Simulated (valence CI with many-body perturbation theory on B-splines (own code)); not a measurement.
Results of a calculation; reference values are marked as such.
# Hs25+: what each term of the Hamiltonian does

Level of theory: configuration interaction combined with many-body perturbation theory (CI+MBPT): five valence electrons over a frozen Dirac-Fock core [Xe] 4f14 5d10, radial functions for each j: 7 s, 7 p, 7 d, 7 f, 4 g, 2 h, with the one-electron correlation potential Σ1, the two-electron term Σ2, the three-electron term Σ3, Breit, model QED; selected CI, second order for the rest, scaled by the run's own slope (own B-spline code, finite nucleus).

No measured spectrum was set against this ion. As an estimate, terms of the open shell hold to a few per cent of their energy, and close levels can change places; configurations with another count of f electrons can be misplaced by thousands of cm⁻¹. Core correlation moves these levels by up to 14000 cm⁻¹, and in measured spectra 5 to 20 % of such shifts remained as error; rates that hang on mixing are uncertain with them. Among the levels kept, up to 360 cm⁻¹ of a level comes from second order outside the variational space, and about a tenth of that is noise between levels of different J, which matters for small intervals. The start configuration was taken from a lighter ion of the sequence.

Each rung adds one term. CI alone is the Dirac-Coulomb CI over the frozen core; QED comes last and gives the full result, which names the levels. Energies are above (5f5/2^3 6s^2) J=9/2 on the same rung, in cm⁻¹.

Levels are named by their leading jj configuration (3d3/2^4 stands for four electrons in 3d with j = 3/2), which in mixed levels can hold well under half, so a name can repeat and another be missing. Letters in brackets count levels of one name in rising energy.

| Level | CI alone |
| --- | --- |
| (5f5/2^3 6s^2) J=3/2 | 23304 |
| (5f5/2^4 6s) J=7/2 | 60635 |
| (5f5/2^3 6s^2) J=5/2 | 38936 |
| (5f5/2^2 5f7/2 6s^2) J=11/2 [a] | 42909 |
| (5f5/2^4 6s) J=9/2 | 72213 |
| (5f5/2^2 5f7/2 6s^2) J=9/2 [a] | 56801 |
| (5f5/2^4 6s) J=3/2 | 84041 |
| (5f5/2^2 5f7/2 6s^2) J=13/2 | 64839 |
| (5f5/2^2 5f7/2 6s^2) J=5/2 [a] | 64534 |
| (5f5/2^4 6s) J=5/2 | 87740 |
| (5f5/2^2 5f7/2 6s^2) J=3/2 [a] | 63876 |
| (5f5/2^2 5f7/2 6s^2) J=7/2 [a] | 66789 |
| (5f5/2^2 5f7/2 6s^2) J=7/2 [b] | 76411 |
| (5f5/2^2 5f7/2 6s^2) J=15/2 | 78847 |
| (5f5/2^3 5f7/2 6s) J=11/2 [a] | 100907 |
| (5f5/2^3 5f7/2 6s) J=9/2 [a] | 105142 |

(1) What do these energies become with core correlation, Breit and QED?

(2) How does the ionisation energy move along the ladder, and which term matters most?

## Answers

(1) (5f5/2^3 6s^2) J=3/2 23182 (-122); (5f5/2^4 6s) J=7/2 37344 (-23291); (5f5/2^3 6s^2) J=5/2 37936 (-1000); (5f5/2^2 5f7/2 6s^2) J=11/2 [a] 43928 (+1019); (5f5/2^4 6s) J=9/2 49672 (-22541); (5f5/2^2 5f7/2 6s^2) J=9/2 [a] 57711 (+910); (5f5/2^4 6s) J=3/2 60989 (-23052); (5f5/2^2 5f7/2 6s^2) J=13/2 64768 (-71); (5f5/2^2 5f7/2 6s^2) J=5/2 [a] 65075 (+541); (5f5/2^4 6s) J=5/2 65184 (-22556); (5f5/2^2 5f7/2 6s^2) J=3/2 [a] 65417 (+1540); (5f5/2^2 5f7/2 6s^2) J=7/2 [a] 67495 (+707); (5f5/2^2 5f7/2 6s^2) J=7/2 [b] 76324 (-87); (5f5/2^2 5f7/2 6s^2) J=15/2 77160 (-1687); (5f5/2^3 5f7/2 6s) J=11/2 [a] 79096 (-21811); (5f5/2^3 5f7/2 6s) J=9/2 [a] 83093 (-22048).

(2) CI alone 627.55, + Σ1 630.34, + Σ2 633.22, + Σ3 633.06, + Breit 632.42, + QED 631.90 eV. The largest step is Σ2, 2.87 eV, with Σ1 about as large (2.79).

Timing: the run behind this took 25 min on one thread of Intel Xeon at 2.3 GHz. The host was shared with other jobs.
